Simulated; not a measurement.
Basis sets compared for LaMe3 (C₃H₉La). The state is a singlet with charge 0. Geometry PBE0-D4/def2-SVP. The program on 4 threads of Arm Neoverse V2 on a shared host; times are rough, and most runs start from earlier orbitals.

```csv
atom,x (Å),y (Å),z (Å)
La1,0.6136,-0.3710,0.7369
C2,0.7326,-1.6693,-1.3863
H3,-0.2359,-2.1533,-1.6193
H4,1.4963,-2.4730,-1.3730
H5,0.9782,-1.0123,-2.2436
C6,1.1425,1.9806,0.1077
H7,1.9169,2.4507,0.7472
H8,0.2414,2.6211,0.1775
H9,1.5056,2.0498,-0.9366
C10,-1.7944,-0.3600,1.3740
H11,-2.1879,0.6728,1.4469
H12,-1.9981,-0.8487,2.3487
H13,-2.4109,-0.8873,0.6200
```

In the def2 sets La takes a core potential; there is no spin–orbit coupling.

```csv
level,functions,energy (Eh),HOMO (eV),LUMO (eV),wall time
PBE-D4/def2-SVP,119,-151.0227,-4.84,-2.11,1.1 s
PBE-D4/def2-TZVP (with forces),187,-151.1627,-4.99,-2.25,2.2 s
r2SCAN-D4/def2-TZVP,187,-151.2522,-5.14,-1.83,3.7 s
PBE0-D4/def2-SVP,119,-151.0276,-6.01,-1.52,1.4 s
PBE0-D4/def2-TZVP,187,-151.1625,-6.11,-1.63,2.2 s
```

Task: Estimate the rows for PBE-D4/def2-TZVPD, r2SCAN-D4/def2-TZVPD, PBE0-D4/def2-TZVPD.

Result: 
```csv
level,functions,energy (Eh),HOMO (eV),LUMO (eV),wall time
PBE-D4/def2-TZVPD,235,-151.1639,-5.03,-2.28,2.7 s
r2SCAN-D4/def2-TZVPD,235,-151.2531,-5.16,-1.84,5.5 s
PBE0-D4/def2-TZVPD,235,-151.1635,-6.13,-1.64,2.9 s
```
